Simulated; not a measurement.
Cost and result for the atomization energy of CH$_{8}$AlNSi (`C[NH][AlH][SiH3]`) (12 atoms, 11 bonds).

```xyz
12

C    -0.618    1.796   -0.302
N    -0.374    0.720   -1.239
Al    0.196   -0.929   -0.943
Si    0.680   -1.620    1.360
H     0.010    2.672   -0.502
H    -1.663    2.126   -0.312
H    -0.394    1.462    0.714
H    -0.572    1.000   -2.189
H     0.353   -1.856   -2.222
H     0.448   -0.538    2.360
H     2.100   -2.055    1.507
H    -0.166   -2.780    1.766
```

The species carries charge 0 and has multiplicity 1. The geometry is a stationary point of PBE0-D4/def2-TZVP. It is one conformer, not always the lowest. Program: an electronic-structure code. All runs use 4 threads of an Intel Xeon Platinum 8375C on a shared host. Times are those of one run each, without the atoms' runs, and a repeat can differ threefold. Electronic energies, without spin–orbit coupling; frozen cores. CCSD(T)/CBS adds CCSD(T) − MP2 in def2-TZVPP to the MP2 limit, and its time is that of the two runs behind it. T1 = 0.013. HSE06 is the plane-wave form, built on full-range PBE exchange.

CCSD(T)/CBS is a level of theory with its own doubt, some kJ/mol a heavy atom from the limit and from the frozen cores, so smaller differences don't rank the functionals.

```tsv
level	functions	wall time
revPBE-D4/def2-TZVPP	258	1.6 s
BLYP-D4/def2-TZVPP	258	1.6 s
BHLYP-D4/def2-TZVPP	258	2.3 s
HSE06-D4/def2-TZVPP	258	2.5 s
CCSD(T)/def2-SVP	104	2.6 s
r2SCAN-D4/def2-TZVPP (with forces)	258	3.5 s
PBE0-D4/def2-TZVPP	258	3.6 s
r2SCANh-D4/def2-TZVPP	258	4.5 s
B97M-V/def2-TZVPP	258	7 s
ωB97M-V/def2-TZVPP (with forces)	258	8.5 s
MP2/def2-QZVPP	494	15 s
CCSD(T)/def2-TZVPP	258	64 s
CCSD(T)/CBS(def2)	–	79 s
```

Problem. What atomization energy does each give, and how far from CCSD(T)/CBS? (Best estimate.)

Solution. Computed: 
```
                             level  atomization (kcal/mol)  difference from CCSD(T)/CBS  per bond
              revPBE-D4/def2-TZVPP                   905.5                        -14.6      -1.3
                BLYP-D4/def2-TZVPP                   915.1                         -5.0      -0.5
               BHLYP-D4/def2-TZVPP                   903.5                        -16.6      -1.5
               HSE06-D4/def2-TZVPP                   913.7                         -6.4      -0.6
                  CCSD(T)/def2-SVP                   866.0                        -54.1      -4.9
r2SCAN-D4/def2-TZVPP (with forces)                   917.7                         -2.4      -0.2
                PBE0-D4/def2-TZVPP                   913.2                         -6.9      -0.6
             r2SCANh-D4/def2-TZVPP                   913.8                         -6.3      -0.6
                 B97M-V/def2-TZVPP                   924.9                          4.8       0.4
  ωB97M-V/def2-TZVPP (with forces)                   920.5                          0.4       0.0
                    MP2/def2-QZVPP                   909.0                        -11.1      -1.0
                CCSD(T)/def2-TZVPP                   896.2                        -23.9      -2.2
                 CCSD(T)/CBS(def2)                   920.1                          0.0       0.0
```

In def2-TZVPP, CCSD(T) changes the Hartree–Fock value by +219.7 kcal/mol (the triples alone add +10.0 kcal/mol) and MP2 changes it by +218.2 kcal/mol; breaking electron pairs costs correlation energy, which Hartree–Fock lacks. From r2SCAN to r2SCAN0 (25 % exact exchange), in def2-TZVPP and without D4, the atomization energy moves by −9.6 kcal/mol: exact exchange takes away binding that semilocal exchange gives to molecules. Leaving LDA and LC-ωPBE aside and taking each functional with its dispersion term where it has one, the values, not all of them listed here, spread over 21.7 kcal/mol, from BHLYP-D4 to ωB97X-V. LDA lies +110.7 kcal/mol from PBE without D4, its usual overbinding.
